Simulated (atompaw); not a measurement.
## Ca: PAW (atompaw) pseudisation with LDA (PW92), scalar-relativistic reference atom.

```json
{
 "Element": "calcium (Ca)",
 "Generator": "atompaw 4.2.0.5",
 "Type": "PAW",
 "Functional": "LDA (PW92)",
 "Relativity": "scalar-relativistic",
 "Frozen core": "[Ne]",
 "Valence charge": "10",
 "Reference configuration": "3s2 3p6 3d0 4s1.5 4p0 (charge +0.5)",
 "Partial waves": "3s (bound): rc 1.20 bohr; 4s (bound): rc 1.75 bohr; 3p (bound): rc 1.45 bohr; 4p (bound, empty): rc 3.00 bohr; 3d (bound, empty): rc 3.00 bohr; 3d channel at 0.35 Ry: rc 3.00 bohr",
 "Local potential": "troulliermartins scheme with l = 3 at -0.5 Ry, radius 2.65 bohr",
 "Core correction": "smooth core density matched at 2.85 bohr",
 "Augmentation charge": "besselshape compensation charge, radius 2.70 bohr; PAW radius 3.00 bohr; waves and projectors: custom polynom gramschmidtortho"
}
```

All-electron outer shells of the reference configuration (LDA (PW92), scalar-relativistic, ld1.x):

```json
{"shell": "2p", "level (eV)": "-337.92", "outermost node (bohr)": "–", "outermost maximum (bohr)": "0.25"}
{"shell": "3s", "level (eV)": "-50.13", "outermost node (bohr)": "0.45", "outermost maximum (bohr)": "0.99"}
{"shell": "3p", "level (eV)": "-31.27", "outermost node (bohr)": "0.42", "outermost maximum (bohr)": "1.04"}
{"shell": "4s", "level (eV)": "-6.43", "outermost node (bohr)": "1.43", "outermost maximum (bohr)": "3.21"}
{"shell": "3d", "level (eV)": "-5.19", "outermost node (bohr)": "–", "outermost maximum (bohr)": "1.27"}
{"shell": "4p", "level (eV)": "-3.65", "outermost node (bohr)": "1.61", "outermost maximum (bohr)": "4.02"}
```

(1) Estimate the cutoffs (Ry, on a coarse ladder) from which the occupation-weighted sum of valence levels, in a spherical-Bessel basis at the reference potential, stays within 10 and 1 mRy of its value at 400 Ry.

(2) What does a ghost test show?

(3) Is the overlap operator S = 1 + Σ q|β⟩⟨β| positive definite (Bessel basis up to 400 Ry)?

(4) Which valence shell sets the plane-wave cutoff?

Answers

(1) 35 Ry and 70 Ry.

(2) No extra level below or beside the all-electron valence levels (s, p, d, f tested).

(3) Yes: its lowest eigenvalue is 0.42 (s channel).

(4) 3s: its level needs 40 Ry to come within 1 mRy, against 30 Ry for 3p.

Timing: the atompaw run behind this took 2.1 s (wall time) on one thread (processor not recorded).
